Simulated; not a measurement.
`C#C[SiH2]C=O` + PH₃ → `C#C[SiH2]P` + `C=O` at 700 K and 1 bar (ligand exchange at the Si–C bond).

Gas-phase electronic energies from the program, PBE0-D4/def2-TZVP geometries. CCSD(T)/CBS is the MP2 limit (def2-TZVPP, def2-QZVPP) plus CCSD(T) − MP2 in def2-TZVPP, frozen cores. This one scheme is used for every species. One conformer a species, not always the lowest.

```
       species  CCSD(T)/CBS energy (Eh)  H − E (kJ/mol)  S (J/(mol·K))
`C#C[SiH2]C=O`               -480.72477           214.2          453.8
           PH₃               -342.72256            91.5          248.3
  `C#C[SiH2]P`               -709.06864           213.4          439.4
         `C=O`               -114.39408            97.4          254.3
```

H − E and S are ideal-gas, rigid-rotor, harmonic terms from PBE0-D4/def2-TZVP, for one conformer and one mirror image of each species. 1 Eh = 2625.50 kJ/mol, R = 8.31446 J/(mol·K).

**Question.** By hand: ΔE, ΔH, ΔS and ΔG.

**Answer.** ΔE = (-709.06864) + (-114.39408) − (-480.72477) − (-342.72256) = -0.01539 Eh = -40.4 kJ/mol. Δ(H − E) = 213.4 + 97.4 − 214.2 − 91.5 = 5.1, so ΔH = -35.3 kJ/mol. ΔS = 439.4 + 254.3 − 453.8 − 248.3 = -8.4 J/(mol·K). ΔG = -35.3 − 700 × (-8.4)/1000 = -29.4 kJ/mol.

**Question.** By hand: the equilibrium constant, and the temperature at which ΔG would vanish if ΔH and ΔS stayed fixed.

**Answer.** log₁₀ K = −ΔG/(RT ln 10) = 2.2. ΔG = 0 at ΔH/ΔS = 4202 K, far beyond where these terms or the molecules hold.

The number of gas molecules stays the same, so ΔS is small and ΔH decides. A doubt of 5 kJ/mol in ΔE shifts log₁₀ K by 0.4 here. Other conformers and mirror images would add mixing entropy, several J/(mol·K) or more a flexible species. Modes under 60 cm⁻¹, often nearly free rotors, make the harmonic entropy too high. These are equilibria of isolated gas molecules and say nothing of rates. Largest T1 diagnostic: 0.015 (customary marks: 0.02 for closed shells, 0.045 for open ones).

Wall times of runs on species here (4 to 9 atoms): PBE0-D4/def2-TZVPP single point (4 runs), 0.35 to 4.2 s each; CCSD(T)/def2-QZVPP single point (2 runs), 7 to 10 s each; PBE0-D4/def2-TZVP relaxation (4 runs), 2.5 to 33 s each; MP2/def2-QZVPP single point (2 runs), 26 to 34 s each; CCSD(T)/def2-TZVPP single point (4 runs), 1 s to 2.4 min each; PBE0-D4/def2-TZVP vibrational analysis (4 runs), 4 s to 3.2 min each. They ran on 2 threads of Arm Neoverse V1 (where recorded). Some hosts were shared, so the times are rough. The program was a development build.
